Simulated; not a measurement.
Ds XX, 91 electrons, occupied as [Rn] 5f2 6d1 7s2 (not the ground configuration).

Calculated with a radial shooting solver on a logarithmic mesh with Libxc functionals: scalar-relativistic Kohn-Sham, LDA (Slater exchange, Perdew-Wang correlation), spin-polarised, spherical densities, finite nucleus; open shells are filled with parallel spins first (spin-orbit coupling, left out, can overturn this in heavy ions); Fermi nuclear charge, rms radius 6.05 fm (estimated from 0.836 A^(1/3) + 0.57 fm).

Energy parts (Ry):
total: -88999.9554
kinetic: 116027.2649
electron-nucleus: -232354.7096
Hartree: 28557.6762
exchange-correlation: -1230.1869

Orbitals (lengths in bohr, moments of r in powers of bohr; <r^-3> diverges for s and p1/2; r(90%) holds 90 % of the orbital's charge):
| orbital | occ. | eigenvalue (Ry) | r(90%) | <r^4> | <r> | <r^-3> |
|---|---|---|---|---|---|---|
| 1s up | 1 | -13471.48 | 0.0193 | 7.005e-08 | 0.01016 | - |
| 1s down | 1 | -13471.48 | 0.0193 | 7.005e-08 | 0.01016 | - |
| 2s up | 1 | -2747.532 | 0.0674 | 8.640e-06 | 0.04265 | - |
| 2s down | 1 | -2747.519 | 0.0674 | 8.640e-06 | 0.04265 | - |
| 2p up | 3 | -2101.558 | 0.0701 | 0.00001011 | 0.04257 | 106300 |
| 2p down | 3 | -2101.546 | 0.0701 | 0.00001011 | 0.04257 | 106300 |
| 3s up | 1 | -760.1865 | 0.164 | 0.0003065 | 0.1111 | - |
| 3s down | 1 | -760.1315 | 0.164 | 0.0003064 | 0.1111 | - |
| 3p up | 3 | -587.3336 | 0.180 | 0.0004418 | 0.1202 | 27760 |
| 3p down | 3 | -587.2739 | 0.180 | 0.0004418 | 0.1202 | 27760 |
| 3d up | 5 | -478.0253 | 0.171 | 0.0003545 | 0.1107 | 2504 |
| 3d down | 5 | -477.9725 | 0.171 | 0.0003544 | 0.1107 | 2504 |
| 4s up | 1 | -240.7666 | 0.338 | 0.005705 | 0.2368 | - |
| 4s down | 1 | -240.7221 | 0.338 | 0.005704 | 0.2368 | - |
| 4p up | 3 | -184.5878 | 0.380 | 0.009048 | 0.2642 | 8038 |
| 4p down | 3 | -184.5453 | 0.380 | 0.009043 | 0.2641 | 8038 |
| 4d up | 5 | -142.9398 | 0.401 | 0.01093 | 0.2724 | 684.0 |
| 4d down | 5 | -142.8921 | 0.400 | 0.01092 | 0.2723 | 684.1 |
| 4f up | 7 | -103.8819 | 0.392 | 0.009872 | 0.2582 | 161.3 |
| 4f down | 7 | -103.8210 | 0.392 | 0.009857 | 0.2582 | 161.3 |
| 5s up | 1 | -86.99873 | 0.648 | 0.07822 | 0.4623 | - |
| 5s down | 1 | -86.84248 | 0.648 | 0.07808 | 0.4621 | - |
| 5p up | 3 | -67.67972 | 0.740 | 0.1322 | 0.5256 | 2428 |
| 5p down | 3 | -67.50125 | 0.739 | 0.1321 | 0.5254 | 2431 |
| 5d up | 5 | -51.88826 | 0.824 | 0.2011 | 0.5785 | 192.2 |
| 5d down | 5 | -51.70340 | 0.824 | 0.2011 | 0.5784 | 192.3 |
| 6s up | 1 | -38.41613 | 1.17 | 0.8552 | 0.8492 | - |
| 6s down | 1 | -38.25680 | 1.17 | 0.8576 | 0.8497 | - |
| 5f up | 2 | -36.96483 | 0.931 | 0.3191 | 0.6378 | 38.37 |
| 5f down | 0 | -36.77959 | 0.931 | 0.3196 | 0.6379 | 38.38 |
| 6p up | 3 | -31.38858 | 1.34 | 1.467 | 0.9714 | 798.3 |
| 6p down | 3 | -31.24316 | 1.35 | 1.475 | 0.9725 | 795.9 |
| 6d up | 1 | -25.22570 | 1.53 | 2.445 | 1.100 | 61.91 |
| 6d down | 0 | -25.09690 | 1.53 | 2.467 | 1.102 | 61.59 |
| 7s up | 1 | -21.27866 | 1.94 | 6.553 | 1.423 | - |
| 7s down | 1 | -21.19692 | 1.95 | 6.622 | 1.427 | - |

The highest occupied level is 7s down at -288.40 eV. The configuration is held as typed, so some empty levels lie below it. Spin moment in Bohr magnetons: 3. The spin density at the nucleus is -31.54 e/bohr^3 (1s -1.51, 2s -17.43, 3s -38.66, 4s 28.43, 5s -95.30, 6s 33.97, 7s 58.96). Summed over all electrons, <r^2> = 23.57 bohr^2, which gives a Langevin (diamagnetic) susceptibility term of -18.7 x 10^-6 cm^3/mol. The electron density at the nucleus is 3.348e+07 e/bohr^3 (large components only).

Cost: the calculation behind this took 0.32 s of wall time on one thread (processor not recorded).
